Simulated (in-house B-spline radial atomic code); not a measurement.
**Ionising the hassium ion Hs⁺ with different functionals**

Computed with an all-electron radial atomic-structure program (B-spline basis): scalar-relativistic (spin-free X2C) Hamiltonian, Fermi nucleus of rms radius 5.96664 fm, spin-polarised at highest spin, spherical fractional occupations for the functionals, the average over the highest-spin determinants for Hartree-Fock. The ionisation energy is the difference of two self-consistent energies, [Rn] 5f14 6d5 7s2 → [Rn] 5f14 6d5 7s1, without Breit or QED terms; ε is the level of the shell that loses the electron (its least bound occupied spin orbital). There is no spin-orbit coupling in this Hamiltonian.

```tsv
method	rung	ΔSCF (eV)	-ε(7s) (eV)
Hartree-Fock	Hartree-Fock	15.42	15.67
HF fractional	Hartree-Fock	15.42	15.67
LDA VWN5	LDA	18.30	14.62
LDA PW92	LDA	18.30	14.63
LDA exchange-only	LDA	16.28	12.95
PBE	GGA	17.72	14.11
PBEsol	GGA	17.66	14.15
BLYP	GGA	18.16	14.35
RPBE	GGA	17.57	13.90
PW91	GGA	17.79	14.18
BP86	GGA	17.95	14.37
AM05	GGA	17.66	14.12
OLYP	GGA	17.58	13.70
TPSS	meta-GGA	17.50	13.92
SCAN	meta-GGA	17.52	14.42
r2SCAN	meta-GGA	17.12	14.12
M06-L	meta-GGA	18.10	13.95
revTPSS	meta-GGA	17.47	13.94
PBE0	global hybrid	17.40	14.80
B3LYP	global hybrid	18.08	15.07
TPSSh	global hybrid	17.42	14.22
M06-2X	global hybrid	18.21	15.02
BHandHLYP	global hybrid	17.65	15.74
r2SCAN0	global hybrid	17.07	14.87
B97-1	global hybrid	18.37	14.92
HSE06	range-separated hybrid	17.45	14.53
wB97X	range-separated hybrid	18.49	17.63
CAM-B3LYP	range-separated hybrid	18.04	16.42
LC-wPBE	range-separated hybrid	17.24	17.19
```

(1) Among the functionals, which spreads more, the ΔSCF values or the orbital energies?

(2) How do they compare with the NIST value?

Results:

(1) The orbital energies: ΔSCF values span about 2.21 eV and the orbital energies 4.68 eV.

(2) NIST lists 18.2 eV ± 0.5 (semi-empirical, ground level to ground level). Errors run from -2.78 to +0.29 eV; M06-2X is closest (+0.01 eV), though others lie within the uncertainty of it, and part of that can be cancellation, since the calculations leave out spin-orbit coupling, Breit-QED terms, multiplet and fine-structure energies. Hartree-Fock also lacks correlation.

Cost: 29 timed runs behind this took 0.46 to 6.5 s of wall time each (median 0.72 s), on one thread (processor not recorded).
